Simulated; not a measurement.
Problem. Name a neutral molecule of C, N, Se and H with LUMO energy (B3LYP/def2-TZVPP) between -0.55 and -0.25 eV and HOMO–LUMO gap (B3LYP/def2-TZVPP) between 5.85 and 6.15 eV (PBE0-D4/def2-TZVP geometry).

Solution. `C/N=C\[Se]C` (-0.46 eV, 5.89 eV); `C/N=C/[SeH]` (-0.51 eV, 6.06 eV). Other molecules can fit too; these were computed, each in one conformer that needn't be the lowest.

B3LYP here is the variant with VWN-RPA as its local correlation; programs differ in this.

Wall times of runs on species here: PBE0-D4/def2-TZVP relaxation (2 runs), 19 to 37 s each. They ran on 4 threads of AMD EPYC 9R45 or Arm Neoverse V2. Shared hosts; development build.
